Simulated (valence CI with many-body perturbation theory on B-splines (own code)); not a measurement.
Forbidden lines of Bh XXV

Method: configuration interaction combined with many-body perturbation theory (CI+MBPT): five valence electrons over a frozen Dirac-Fock core [Xe] 4f14 5d10, a basis of 7 s, 7 p, 7 d, 7 f, 4 g, 2 h functions for each j, with the one-electron correlation potential Σ1, the two-electron term Σ2, the three-electron term Σ3, Breit, model QED; selected CI, second order for the rest, scaled by the run's own slope (own B-spline code, finite nucleus).

No measured levels were compared; by estimate terms of the open shell hold to a few per cent of their energy, and close levels can change places; configurations with another count of f electrons can be misplaced by thousands of cm⁻¹. Among the levels kept, up to 1000 cm⁻¹ of a level comes from second order outside the variational space, and about a tenth of that is noise between levels of different J, which matters for small intervals. The start configuration was taken from a lighter ion of the sequence.

Lines 1 to 50 of 120 in falling wavelength, among levels below 245700 cm⁻¹, chosen from the decays that carry over 1 % of a level's rate. Wavelengths and rates use the calculated energies, so an error of 2000 cm⁻¹ moves a line at 1454 nm by 29 % and its rate by three times that or more. Electric multipoles are in the length gauge, E1 and E2 with the static RPA response of the core. S is in atomic units (e²a₀⁴ for E2 and M2, e²a₀⁶ for E3), for M1 in squared Bohr magnetons. Weak lines are less certain than strong ones. Lines between different terms over intervals too small for the method are left out, as are lines whose strength nearly cancels.

Levels are named by their leading jj configuration (3d3/2^4 stands for four electrons in 3d with j = 3/2), which in mixed levels can hold well under half, so a name can repeat and another be missing. Letters in brackets count levels of one name in rising energy.

```csv
λ vac (nm),Upper,Lower,Type,A (s⁻¹),S (a.u.)
1454,(5f5/2^3 5f7/2 6s) J=15/2 [a],(5f5/2^3 5f7/2 6s) J=13/2 [a],M1,1.37e+01,2.49e+01
1058,(5f5/2^2 5f7/2 6s^2) J=7/2 [a],(5f5/2^2 5f7/2 6s^2) J=9/2 [a],M1,1.18e+01,4.16e+00
838.9,(5f5/2^4 6s) J=9/2,(5f5/2^4 6s) J=7/2,M1,7.95e+01,1.74e+01
821.0,(5f5/2^2 5f7/2 6s^2) J=15/2,(5f5/2^2 5f7/2 6s^2) J=13/2,M1,2.08e+01,6.82e+00
738.8,(5f5/2^2 5f7/2 6s^2) J=9/2 [a],(5f5/2^2 5f7/2 6s^2) J=11/2 [a],M1,1.88e+01,2.81e+00
729.0,(5f5/2 5f7/2^2 6s^2) J=15/2,(5f5/2 5f7/2^2 6s^2) J=13/2 [a],M1,1.86e+01,4.27e+00
721.7,(5f5/2^3 5f7/2 6s) J=13/2 [a],(5f5/2^3 5f7/2 6s) J=11/2 [a],M1,1.54e+02,3.00e+01
686.6,(5f5/2^3 6s^2) J=5/2,(5f5/2^3 6s^2) J=3/2,M1,4.44e+00,3.20e-01
662.9,(5f5/2^2 5f7/2 6s^2) J=9/2 [b],(5f5/2^2 5f7/2 6s^2) J=7/2 [b],M1,5.94e+01,6.41e+00
527.2,(5f5/2^2 5f7/2 6s^2) J=1/2,(5f5/2^2 5f7/2 6s^2) J=3/2 [a],M1,4.08e+01,4.44e-01
524.9,(5f5/2^2 5f7/2 6s^2) J=3/2 [b],(5f5/2^2 5f7/2 6s^2) J=3/2 [a],M1,6.41e+01,1.37e+00
519.9,(5f5/2^2 5f7/2 6s^2) J=5/2 [b],(5f5/2^2 5f7/2 6s^2) J=5/2 [a],M1,1.63e+01,5.08e-01
518.4,(5f5/2^2 5f7/2 6s^2) J=3/2 [b],(5f5/2^2 5f7/2 6s^2) J=5/2 [a],M1,1.90e+01,3.92e-01
504.4,(5f5/2 5f7/2^2 6s^2) J=11/2 [b],(5f5/2 5f7/2^2 6s^2) J=9/2 [a],M1,6.00e+01,3.42e+00
499.6,(5f5/2^2 5f7/2 6s^2) J=13/2,(5f5/2^2 5f7/2 6s^2) J=11/2 [a],M1,1.74e+02,1.13e+01
476.1,(5f5/2^2 5f7/2 6s^2) J=11/2 [b],(5f5/2^2 5f7/2 6s^2) J=13/2,M1,1.52e+01,7.28e-01
425.5,(5f5/2^3 5f7/2 6s) J=1/2,(5f5/2^4 6s) J=3/2,M1,4.44e+02,2.54e+00
419.7,(5f5/2^2 5f7/2 6s^2) J=5/2 [a],(5f5/2^3 6s^2) J=5/2,M1,6.20e+01,1.02e+00
415.5,(5f5/2^2 5f7/2 6s^2) J=3/2 [a],(5f5/2^3 6s^2) J=5/2,M1,3.22e+01,3.43e-01
412.5,(5f5/2 5f7/2^2 6s^2) J=17/2,(5f5/2 5f7/2^2 6s^2) J=15/2,M1,8.53e+01,3.99e+00
381.9,(5f5/2^2 5f7/2 6s^2) J=7/2 [a],(5f5/2^3 6s^2) J=5/2,M1,1.47e+01,2.42e-01
381.1,(5f5/2^3 5f7/2 6s) J=11/2 [a],(5f5/2^4 6s) J=9/2,M1,1.12e+03,2.76e+01
366.0,(5f5/2 5f7/2^2 6s^2) J=11/2 [a],(5f5/2^2 5f7/2 6s^2) J=11/2 [b],M1,6.37e+01,1.39e+00
363.9,(5f5/2^2 5f7/2 6s^2) J=11/2 [b],(5f5/2^2 5f7/2 6s^2) J=9/2 [a],M1,5.41e+01,1.16e+00
332.5,(5f5/2 5f7/2^2 6s^2) J=7/2 [b],(5f5/2^2 5f7/2 6s^2) J=7/2 [c],M1,1.72e+02,1.87e+00
332.2,(5f5/2 5f7/2^2 6s^2) J=3/2 [a],(5f5/2^2 5f7/2 6s^2) J=5/2 [b],M1,1.43e+02,7.75e-01
330.1,(5f5/2^3 5f7/2 6s) J=13/2 [b],(5f5/2^3 5f7/2 6s) J=11/2 [a],M1,2.68e+02,5.00e+00
324.7,(5f5/2^2 5f7/2 6s^2) J=7/2 [c],(5f5/2^2 5f7/2 6s^2) J=9/2 [b],M1,3.79e+01,3.85e-01
314.0,(5f5/2^3 5f7/2 6s) J=7/2 [b],(5f5/2^4 6s) J=5/2,M1,1.22e+03,1.12e+01
312.8,(5f5/2 5f7/2^2 6s^2) J=9/2 [a],(5f5/2^2 5f7/2 6s^2) J=7/2 [b],M1,5.88e+01,6.67e-01
307.4,(5f5/2 5f7/2^2 6s^2) J=13/2 [a],(5f5/2^2 5f7/2 6s^2) J=13/2,M1,2.79e+02,4.20e+00
305.8,(5f5/2 5f7/2^2 6s^2) J=9/2 [b],(5f5/2^2 5f7/2 6s^2) J=9/2 [b],M1,4.34e+02,4.61e+00
301.9,(5f5/2^2 5f7/2 6s^2) J=9/2 [b],(5f5/2^2 5f7/2 6s^2) J=9/2 [a],M1,1.04e+02,1.06e+00
295.2,(5f5/2^3 5f7/2 6s) J=5/2 [b],(5f5/2^4 6s) J=5/2,M1,2.02e+02,1.16e+00
293.5,(5f5/2 5f7/2^2 6s^2) J=15/2,(5f5/2^2 5f7/2 6s^2) J=15/2,M1,6.22e+02,9.33e+00
289.3,(5f5/2 5f7/2^2 6s^2) J=13/2 [b],(5f5/2 5f7/2^2 6s^2) J=13/2 [a],M1,6.50e+01,8.17e-01
288.9,(5f5/2 5f7/2^2 6s^2) J=7/2 [a],(5f5/2^2 5f7/2 6s^2) J=7/2 [b],M1,1.11e+02,7.95e-01
287.5,(5f5/2^2 5f7/2 6s^2) J=7/2 [b],(5f5/2^3 6s^2) J=5/2,M1,1.18e+03,8.31e+00
272.4,(5f5/2 5f7/2^2 6s^2) J=11/2 [b],(5f5/2^2 5f7/2 6s^2) J=9/2 [b],M1,2.53e+02,2.28e+00
269.9,(5f5/2^3 6s^2) J=5/2,(5f5/2^3 6s^2) J=9/2,E2,3.37e-01,2.59e-01
266.2,(5f5/2 5f7/2^2 6s^2) J=5/2 [a],(5f5/2^2 5f7/2 6s^2) J=3/2 [b],M1,1.99e+02,8.37e-01
266.0,(5f5/2^2 5f7/2 6s^2) J=7/2 [c],(5f5/2^2 5f7/2 6s^2) J=5/2 [b],M1,5.33e+02,2.98e+00
263.8,(5f5/2^3 5f7/2 6s) J=5/2 [b],(5f5/2^4 6s) J=3/2,M1,4.65e+02,1.90e+00
260.5,(5f5/2^2 5f7/2 6s^2) J=5/2 [a],(5f5/2^3 6s^2) J=3/2,M1,9.98e+02,3.92e+00
258.8,(5f5/2^2 5f7/2 6s^2) J=3/2 [a],(5f5/2^3 6s^2) J=3/2,M1,9.14e+02,2.35e+00
257.3,(5f5/2 5f7/2^2 6s^2) J=9/2 [c],(5f5/2 5f7/2^2 6s^2) J=11/2 [a],M1,8.05e+01,5.09e-01
248.4,(5f5/2^2 5f7/2 6s^2) J=11/2 [a],(5f5/2^3 6s^2) J=9/2,M1,2.07e+03,1.41e+01
246.5,(5f5/2 5f7/2^2 6s^2) J=9/2 [a],(5f5/2^2 5f7/2 6s^2) J=7/2 [a],M1,6.93e+02,3.85e+00
243.8,(5f5/2 5f7/2^2 6s^2) J=9/2 [c],(5f5/2 5f7/2^2 6s^2) J=7/2 [a],M1,5.87e+02,3.16e+00
243.8,(5f5/2^2 5f7/2 6s^2) J=11/2 [b],(5f5/2^2 5f7/2 6s^2) J=11/2 [a],M1,4.07e+01,2.62e-01
```

Time and hardware: the run behind this took 31 min of wall time on one thread of Intel Xeon at 2.3 GHz. The host was shared with other jobs.
